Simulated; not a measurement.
All-electron atom: S3+ in [He] 2s2 2p5.75 3s2 3p1.25 (fractional occupations, a model configuration). Calculated with a radial shooting solver on a logarithmic mesh with Libxc functionals: scalar-relativistic Kohn-Sham, B86b exchange with PBE correlation, spin-polarised, spherical densities, finite nucleus; open shells are filled with parallel spins first; Fermi nuclear charge, rms radius 3.2611 fm.

Normalised radial functions P(r) = r R(r), r in bohr:

```
   r/bohr * 2s down, o 3p up, + 3p down (the largest magnitude, 1.5, reaches the edge; | marks zero, & curves that meet)
 0.009362                             &    *
   0.0119                             &     *
  0.01525                             &      *
  0.01939                             &        *
  0.02484                             &         *
  0.03158                             |&          *
  0.04015                             |&          *
  0.05145                             |&           *
  0.06541                             | &         *
  0.08382                             |  &      *
   0.1066                             |   &*
   0.1355                            *|    &
   0.1736                    *        |      &
   0.2207            *                |      &
   0.2828     *                       |      &
   0.3595  *                          |     &
    0.457   *                         |   &
   0.5856        *                   &|
   0.7444               *       &     |
    0.954                  &   *      |
    1.213              &           *  |
    1.554              &             *|
    1.976                 &           *
    2.511                     &       *
    3.218                         &   *
    4.091                            &*
    5.243                             &
    6.665                             &
```

2s down: eigenvalue -258.62 eV, 1 radial node at r = 0.132 bohr, <r> = 0.475 bohr, 90 % of the charge inside 0.744 bohr. 3p up: eigenvalue -42.233 eV, 1 radial node at r = 0.564 bohr, <r> = 1.62 bohr, 90 % of the charge inside 2.44 bohr. 3p down (empty): eigenvalue -40.167 eV, 1 radial node at r = 0.564 bohr, <r> = 1.64 bohr, 90 % of the charge inside 2.48 bohr.

Run time: the run behind this needed 0.17 s of wall time on one thread (processor not recorded).
